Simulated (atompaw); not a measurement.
## Cutoff test, Am (Z = 95), PAW (atompaw)

| Item | Value |
| --- | --- |
| Element | americium |
| Generator | atompaw 4.2.0.5 |
| Type | PAW |
| Functional | PBE |
| Relativity | scalar-relativistic |
| Frozen core | [Rn] |
| Valence charge | 9 |
| Reference configuration | 5f7 6d0.5 7s1.5 7p0 |
| Partial waves | 7s (bound): rc 2.90 bohr; 7s channel at 3.25 Ry: rc 3.00 bohr; 7p (bound, empty): rc 3.00 bohr; 7p channel at 2.35 Ry: rc 3.00 bohr; 6d (bound): rc 3.00 bohr; 6d channel at 5.2 Ry: rc 3.00 bohr; 5f (bound): rc 3.00 bohr; 5f channel at 2.25 Ry: rc 3.00 bohr |
| Local potential | bessel scheme, radius 2.00 bohr |
| Core correction | smooth core density matched at 1.90 bohr |
| Augmentation charge | besselshape compensation charge, radius 2.75 bohr; PAW radius 3.00 bohr; waves and projectors: custom polynom2 7 10 vanderbiltortho |

The pseudo-atom Hamiltonian at the reference potential is diagonalised in spherical Bessel functions j_l(qr) that vanish at 20 bohr, with q² up to the cutoff. All-electron valence levels (Ry): 7s -0.2793, 7p -0.0691, 6d -0.0791, 5f -0.1691.

How do the lowest levels (Ry) of each channel move with the cutoff, and are there ghosts?

```csv
cutoff (Ry),s #1,s #2,p #1,p #2,p #3,d #1,d #2,f #1,f #2,Σ f·Δε (mRy)
8,-0.2788,-0.0044,-1.2873,-0.0683,0.0491,-0.0720,0.0507,-0.1531,0.0885,116.3
10,-0.2790,-0.0044,-1.3169,-0.0687,0.0488,-0.0761,0.0498,-0.1560,0.0885,93.6
12,-0.2790,-0.0044,-1.3268,-0.0688,0.0488,-0.0780,0.0494,-0.1613,0.0885,55.5
18,-0.2792,-0.0044,-1.3307,-0.0689,0.0487,-0.0785,0.0493,-0.1676,0.0884,10.7
21,-0.2792,-0.0044,-1.3307,-0.0689,0.0487,-0.0788,0.0493,-0.1677,0.0884,10.1
25,-0.2792,-0.0044,-1.3307,-0.0689,0.0487,-0.0789,0.0493,-0.1684,0.0884,5.0
30,-0.2793,-0.0044,-1.3307,-0.0690,0.0487,-0.0790,0.0493,-0.1687,0.0884,2.7
35,-0.2793,-0.0044,-1.3307,-0.0690,0.0487,-0.0790,0.0492,-0.1688,0.0884,2.2
45,-0.2793,-0.0044,-1.3307,-0.0690,0.0487,-0.0791,0.0492,-0.1689,0.0884,0.9
50,-0.2793,-0.0044,-1.3307,-0.0690,0.0487,-0.0791,0.0492,-0.1690,0.0884,0.8
55,-0.2793,-0.0044,-1.3307,-0.0690,0.0487,-0.0791,0.0492,-0.1690,0.0884,0.5
400,-0.2793,-0.0044,-1.3307,-0.0690,0.0487,-0.0791,0.0492,-0.1691,0.0884,0.0
```

Result: ghost state, extra bound levels that the all-electron valence spectrum of the same l lacks: p at -18.1 eV (a true bound ghost makes a file unfit for plane-wave use); 10 mRy is reached at 25 Ry and 1 mRy at 45 Ry.

Cost: the atompaw run behind this needed 11 s on one thread (processor not recorded).
